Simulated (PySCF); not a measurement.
Positional isomers: butadiene amino+boryl. Isolated molecules, 0 K electronic values unless said otherwise. One relaxed conformer stands for each flexible species; it need not be the lowest. Strings in code marks are SMILES.

The four lowest singlet excitations (Tamm–Dancoff). Computed with PySCF with PBE0-D4/def2-TZVP. Excitations are Tamm–Dancoff values on a coarser integration grid. The basis has no diffuse functions, so Rydberg states are missing or too high.

| state | energy (eV) | wavelength (nm) | oscillator strength |
|---|---|---|---|
| S1 | 3.75 | 330 | 0.445 |
| S2 | 5.35 | 232 | 0.037 |
| S3 | 5.39 | 230 | 0.006 |
| S4 | 5.70 | 217 | 0.057 |

Question: Identify which member gives these states.
A) `B/C=C\C=C/N`
B) `B/C=C/C=C\N`
C) `B/C(N)=C/C=C`
D) `B/C=C(/N)C=C`

Answer: C, `B/C(N)=C/C=C`
